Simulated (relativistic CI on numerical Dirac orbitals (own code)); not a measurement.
**Slater and spin-orbit integrals, Pu46+**

Calculated at this level of theory: Dirac-Coulomb-Breit CI, orbitals from a KLI potential per configuration, a model potential for QED, unscaled Slater integrals (own radial code, finite nucleus).

Slater integrals F^k, G^k are unscaled and averaged over j, outside the closed core [Ar] 3d10; ζ comes from projecting the Hamiltonian with its Breit term on Σ l·s of the shell.

- 4s2 4p6 4d10 4f2: F^2(4f,4f) = 367470, F^4(4f,4f) = 241170, F^6(4f,4f) = 176920, ζ(4f) = 38985 cm⁻¹; <r>(4f) = 0.2899, <r^2>(4f) = 0.09539 (bohr units).
- 4s2 4p6 4d9 4f3: ζ(4d) = 188750, F^2(4f,4f) = 366920, F^4(4f,4f) = 240790, F^6(4f,4f) = 176630, F^2(4d,4f) = 322180, F^4(4d,4f) = 209060, G^1(4d,4f) = 323120, G^3(4d,4f) = 224990, G^5(4d,4f) = 165970, ζ(4f) = 38716 cm⁻¹; <r>(4d) = 0.3128, <r^2>(4d) = 0.112, <r>(4f) = 0.2903, <r^2>(4f) = 0.09564 (bohr units).
- 4s2 4p6 4d10 4f 5s: ζ(4f) = 39596, G^3(4f,5s) = 46771 cm⁻¹; <r>(4f) = 0.2883, <r^2>(4f) = 0.09427, <r>(5s) = 0.5196, <r^2>(5s) = 0.3017 (bohr units).

Averages of the first 10 configurations, taken without configuration mixing, which lowers the lowest level and can move excited configurations by several eV; other configurations of the list can lie among them:

```csv
Configuration,Parity,States,Average energy above the lowest level (eV)
4s2 4p6 4d10 4f2,even,91,23.8
4s2 4p6 4d9 4f3,odd,3640,370.2
4s2 4p6 4d10 4f 5s,odd,28,471.8
4s2 4p5 4d10 4f3,even,2184,779.8
4s2 4p6 4d10 4f 5p,even,84,629.4
4s2 4p6 4d10 5s2,even,1,936.5
4s 4p6 4d10 4f3,odd,728,1155.3
4s2 4p6 4d10 4f 5d,odd,140,803.4
4s2 4p6 4d10 5s 5p,odd,12,1089.9
4s2 4p6 4d9 4f2 5s,even,1820,814.1
```

Time and hardware: the run behind this took 2.4 s (wall time) on one thread (processor not recorded).
